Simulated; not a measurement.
The first iterations of a band of C₂H₇FSi (11 atoms, charge 0, multiplicity 1).

Method: RKS PBE0/6-31G*.

- movable images: 4
- climbing image: no
- spring: 5.0 eV/Å²
- optimiser: quadratic models (default)
- start path: through a guess of the saddle point
- force threshold: 0.05 eV/Å
- iteration limit: 60
- end points: relaxed

Initial state:

```xyz
11
Properties=species:S:1:pos:R:3
Si 0.120 0.004 0.006
F 0.237 -0.106 1.618
H 1.511 0.108 -0.524
C -0.850 1.542 -0.423
H -1.877 1.487 -0.045
H -0.383 2.438 0.001
H -0.899 1.674 -1.510
C -0.703 -1.544 -0.642
H -1.709 -1.664 -0.224
H -0.797 -1.500 -1.734
H -0.125 -2.440 -0.392
```

Final state:

```xyz
11
Properties=species:S:1:pos:R:3
Si 0.265 0.026 -0.974
F 1.186 0.073 1.103
H 1.993 0.089 0.609
C -0.969 1.439 -0.612
H -1.762 1.407 -1.375
H -1.461 1.330 0.362
H -0.506 2.430 -0.665
C -0.868 -1.467 -0.609
H -1.503 -1.336 0.276
H -1.541 -1.586 -1.472
H -0.311 -2.405 -0.513
```

| iteration | highest image above the first end (eV) | largest band force component (eV/Å) |
| --- | --- | --- |
| 1 | 4.971 | 5.348 |
| 2 | 3.996 | 2.234 |
| 3 | 3.892 | 2.620 |
| 4 | 3.862 | 2.096 |

Problem. Does the band converge within its limit, and where does its top end?

Solution. It converged. It ended after 12 iterations with the highest image 3.801 eV above the first end. Neighbouring images differ by up to 2.4 eV, so the band resolves the path poorly. No image climbed, so the highest image needn't sit at the top of the path. The orbitals stay closed-shell, which can raise the energy where a bond breaks towards radicals; this wasn't checked here.

Run time: 3.3 min on 1 thread of AMD EPYC 7R43 64-Core Processor (Zen 3), with other jobs on the host, peak memory 0.17 GiB.
